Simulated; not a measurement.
Relaxation of a periodic cell of 14 atoms, Zr4Se8NO (surface 1T-ZrSe2 monolayer, adsorbate NO), to a largest force component of 0.03 eV/Å in at most 60 steps.

Level of theory: DFT PBE, scalar-relativistic, plane waves, PAW. Settings: cutoff 420 eV, k mesh 2x2x1, gaussian smearing 0.05 eV, spin collinear.

```xyz
14
Lattice="7.6000 0.0000 0.0000 -3.8000 6.5818 0.0000 0.0000 0.0000 14.9000" Properties=species:S:1:pos:R:3
Zr 0.000 0.000 2.450
Se 1.900 1.097 3.900
Se 0.000 2.194 1.000
Zr -1.900 3.291 2.450
Se 0.000 4.388 3.900
Se -1.900 5.485 1.000
Zr 3.800 0.000 2.450
Se 5.700 1.097 3.900
Se 3.800 2.194 1.000
Zr 1.900 3.291 2.450
Se 3.800 4.388 3.900
Se 1.900 5.485 1.000
N -2.024 4.283 4.760
O -2.024 4.283 5.940
```

Where does it end, and by what steps?

It converged. Limits of this set-up: coarse k mesh, slab without dipole correction. After 9 steps the energy has fallen by 2.781 eV; O14 moved furthest, 0.74 Å.

```csv
step,energy less start (eV),largest force component (eV/Å),accepted
0,0.0000,3.585,yes
1,-1.5214,1.682,yes
2,-2.1318,1.154,yes
3,-2.5293,1.285,yes
4,-2.6228,2.759,yes
5,-2.7264,1.542,yes
6,-2.7670,0.582,yes
7,-2.7785,0.068,yes
8,-2.7796,0.042,yes
9,-2.7807,0.015,yes
```

```xyz
14
Lattice="7.6000 0.0000 0.0000 -3.8000 6.5818 0.0000 0.0000 0.0000 14.9000" Properties=species:S:1:pos:R:3
Zr 0.022 0.159 2.223
Se 1.906 1.224 3.901
Se -0.118 2.385 0.855
Zr -1.902 3.424 2.870
Se 0.288 4.584 4.014
Se -1.855 5.447 0.925
Zr 3.766 0.152 2.350
Se 5.777 0.946 4.021
Se 3.968 2.363 0.917
Zr 1.885 3.387 2.205
Se 3.534 4.659 4.045
Se 1.924 5.603 0.706
N -2.132 3.575 4.948
O -2.110 3.568 6.118
```

Run time: 120 s on 4 threads of Intel(R) Xeon(R) Platinum 8488C (Sapphire Rapids) (shared host), peak memory 2.2 GiB.
